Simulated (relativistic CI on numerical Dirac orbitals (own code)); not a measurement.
## Calculated levels, Rf44+

Calculated at this level of theory: Dirac-Coulomb-Breit CI, KLI orbitals optimised for each configuration, a model potential for QED, unscaled Slater integrals (own radial code, finite nucleus).

CI space (outside the closed core [Kr]): 4d10 4f14, 4d10 4f13 5s, 4d10 4f12 5s2, 4d10 4f13 5p, 4d10 4f12 5s 5p, 4d10 4f13 5d, 4d9 4f14 5s, 4d10 4f12 5p2, 4d10 4f12 5s 5d, 4d9 4f13 5s2, 4d10 4f13 5f, 4d10 4f12 5p 5d, 4d9 4f13 5s 5p, 4d9 4f14 5p, 4d10 4f13 6s, 4d10 4f13 5g. Levels of other configurations are missing.

```tsv
No.	Configuration	Term	J	E (eV)	%	Lifetime (s)
41	4d10 4f12 5s 5p	3F°	4	728.619	25	3.22e-11
42	4f12(3F) 5s<2F> 5p	3F°	3	728.620	24	3.24e-11
43	4f12(1D) 5s<2D> 5p	3D°	2	728.973	27	1.22e-08
44	4f12(1D) 5s<2D> 5p	3D°	1	735.486	42	3.08e-11
45	4f12(1D) 5s<2D> 5p	3F°	3	735.744	27	3.29e-11
46	4f12(1D) 5s<2D> 5p	3F°	2	735.884	25	3.16e-11
47	4f12(1S) 5s<2S> 5p	3P°	0	740.970	59	3.51e-08
48	4f12(3H) 5s<4H> 5p	5I°	5	743.585	27	1.45e-09
49	4f12(1G) 5s<2G> 5p	3G°	4	745.743	24	4.17e-10
50	4f12(3F) 5s<4F> 5p	5G°	3	746.467	28	6.29e-10
51	4f12(1S) 5s<2S> 5p	3P°	1	747.594	37	7.09e-12
52	4d10 4f13 5d	3H°	4	749.035	86	3.63e-13
53	4d10 4f13 5d	3D°	1	749.365	43	3.44e-13
54	4f12(3H) 5s<4H> 5p	5I°	6	750.162	31	3.24e-11
55	4d10 4f13 5d	3F°	2	750.271	58	3.81e-13
56	4f12(3H) 5s<4H> 5p	3H°	5	750.368	26	3.12e-11
57	4d10 4f12 5s 5p	3G°	4	751.326	27	2.75e-11
58	4f12(3F) 5s<4F> 5p	5F°	2	751.867	24	6.88e-11
59	4d10 4f13 5d	3G°	3	752.821	68	3.78e-13
60	4f12(3F) 5s<4F> 5p	3G°	5	752.920	28	3.07e-11
61	4d10 4f12 5s 5p	1G°	4	752.986	20	3.06e-11
62	4f12(1G) 5s<2G> 5p	3G°	3	753.546	25	8.45e-12
63	4f12(3F) 5s<4F> 5p	5G°	4	753.715	31	2.71e-11
64	4f12(3F) 5s<2F> 5p	3G°	3	753.927	27	1.76e-11
65	4d10 4f13 5d	3H°	6	754.552	27	5.41e-12
66	4f12(3F) 5s<2F> 5p	3F°	2	754.766	20	4.44e-12
67	4d10 4f13 5d	3H°	6	755.242	72	2.05e-12
68	4d10 4f13 5d	1D°	2	755.896	41	2.10e-12
69	4f12(3P) 5s<4P> 5p	5D°	1	756.718	41	9.11e-11
70	4d10 4f13 5d	1F°	3	758.364	45	1.54e-12
```

Energies count from the lowest computed level; ° marks odd parity; lifetimes are radiative, by E1, M1, E2, M2 decay to levels of this space only. Percentages are summed over parent terms; the parents shown are those of the largest component, closed shells are left out there, and <> holds an intermediate term.

The mean weight of the leading LS term, summed over parents, in these 30 levels is 36 %, and that of the leading jj configuration (from the same eigenvectors) 93 %, so jj coupling describes them better and the LS labels are nominal.

At this charge energies of transitions that change n are usually good to better than 1 %, and those within a shell (Δn = 0) to a few per cent.

LS names give the leading component of a level, which can be under half, so a name can repeat, a term be missing and a line seem to break the LS rules.

Run time: the calculation behind this took 1.1 s on one thread (processor not recorded).
